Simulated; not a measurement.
The input (input.yaml):

```yaml
crystal:
  periodic: [false, false, false]
  atoms:
    - { symbol: Ge, position_ang: [0.554209, -0.051321, -0.146845] }
    - { symbol: H, position_ang: [0.79196, -0.277259, 1.343141] }
    - { symbol: H, position_ang: [1.836158, 0.309827, -0.890494] }
    - { symbol: F, position_ang: [-0.485108, 1.332006, -0.274084] }
    - { symbol: H, position_ang: [-0.189088, -1.21271, -0.799438] }
    - { symbol: "N", position_ang: [-2.968539, 0.089393, 1.414309] }
    - { symbol: H, position_ang: [-3.031659, -0.718372, 0.819477] }
    - { symbol: H, position_ang: [-2.49988, 0.814228, 0.898331] }
    - { symbol: H, position_ang: [-2.389852, -0.15309, 2.199704] }
basis:
  gaussian: { orbitals: def2-SVP }
hamiltonian:
  xc: hf
neb:
  order_check: false
  images: 5
  f_tol: 0.05
  max_iterations: 60
  spring: 0.1
  final_atoms:
    - { symbol: Ge, position_ang: [-0.38488943, 0.2279796, -0.73866739] }
    - { symbol: H, position_ang: [-0.82623986, -1.2421275, 3.82115594] }
    - { symbol: H, position_ang: [0.85084811, 1.00556009, -0.30748614] }
    - { symbol: F, position_ang: [-0.93819666, 1.0104283, -2.18607621] }
    - { symbol: H, position_ang: [-0.14286523, -1.22278255, -1.13153625] }
    - { symbol: "N", position_ang: [-1.64213159, 0.31182045, 0.55113754] }
    - { symbol: H, position_ang: [-2.482782, -0.22312552, 0.43834692] }
    - { symbol: H, position_ang: [-1.84885295, 1.20202887, 0.96389334] }
    - { symbol: H, position_ang: [-0.96668939, -0.93707974, 3.15333324] }
  initial_path:
    images:
      - { positions_ang: [[0.554209, -0.051321, -0.146845], [0.79196, -0.277259, 1.343141], [1.836158, 0.309827, -0.890494], [-0.485108, 1.332006, -0.274084], [-0.189088, -1.21271, -0.799438], [-2.968539, 0.089393, 1.414309], [-3.031659, -0.718372, 0.819477], [-2.49988, 0.814228, 0.898331], [-2.389852, -0.15309, 2.199704]] }
      - { positions_ang: [[0.36796156, -0.02265946, -0.10058472], [0.53220181, -0.20447387, 1.52527814], [1.70819074, 0.23163868, -0.77237248], [-0.59489575, 1.36238978, -0.34684066], [-0.36824564, -1.21203777, -0.72621422], [-2.67745747, 0.05468123, 1.17828813], [-2.95960835, -0.67993057, 0.61210578], [-2.45925126, 0.72610349, 1.11811417], [-1.93069464, -0.12300951, 2.07632686]] }
      - { positions_ang: [[0.18171411, 0.00600207, -0.05432444], [0.27244362, -0.13168873, 1.70741528], [1.58022349, 0.15345036, -0.65425096], [-0.70468349, 1.39277355, -0.41959732], [-0.54740329, -1.21136554, -0.65299044], [-2.38637593, 0.01996947, 0.94226726], [-2.8875577, -0.64148914, 0.40473456], [-2.41862252, 0.63797899, 1.33789733], [-1.47153729, -0.09292902, 1.95294972]] }
      - { positions_ang: [[-0.00453333, 0.03466361, -0.00806416], [0.01268543, -0.0589036, 1.88955242], [1.45225623, 0.07526203, -0.53612944], [-0.81447124, 1.42315733, -0.49235397], [-0.72656093, -1.21069331, -0.57976666], [-2.0952944, -0.0147423, 0.70624639], [-2.81550705, -0.60304772, 0.19736334], [-2.37799378, 0.54985448, 1.5576805], [-1.01237993, -0.06284853, 1.82957257]] }
      - { positions_ang: [[-0.1313187, 0.09910227, -0.25159857], [-0.26695633, -0.45331156, 2.53342026], [1.25178686, 0.38536138, -0.45991501], [-0.85571305, 1.28558099, -1.05692805], [-0.5319957, -1.21472306, -0.76368986], [-1.94424013, 0.09411195, 0.65454344], [-2.7045987, -0.47640698, 0.2776912], [-2.2016135, 0.76724594, 1.35975145], [-0.99714975, -0.35425893, 2.27082613]] }
      - { positions_ang: [[-0.25810406, 0.16354094, -0.49513298], [-0.54659809, -0.84771953, 3.1772881], [1.05131748, 0.69546073, -0.38370058], [-0.89695486, 1.14800465, -1.62150213], [-0.33743047, -1.2187528, -0.94761306], [-1.79318586, 0.2029662, 0.60284049], [-2.59369035, -0.34976625, 0.35801906], [-2.02523323, 0.98463741, 1.1618224], [-0.98191957, -0.64566934, 2.71207969]] }
      - { positions_ang: [[-0.38488943, 0.2279796, -0.73866739], [-0.82623986, -1.2421275, 3.82115594], [0.85084811, 1.00556009, -0.30748614], [-0.93819666, 1.0104283, -2.18607621], [-0.14286523, -1.22278255, -1.13153625], [-1.64213159, 0.31182045, 0.55113754], [-2.482782, -0.22312552, 0.43834692], [-1.84885295, 1.20202887, 0.96389334], [-0.96668939, -0.93707974, 3.15333324]] }
```

Launched with:

```bash
$ dft run input.yaml --threads 1 --pin off --max-ram 2048MiB --backend cpu --events-out ev --progress --plain --runs-dir out
```

Hardware: 1 thread of Arm Neoverse V2, with other jobs on the host.

Q: Roughly how long does this run take, and how much memory?

A: 3.2 min, with a peak of 0.18 GiB, for 26 band iterations.
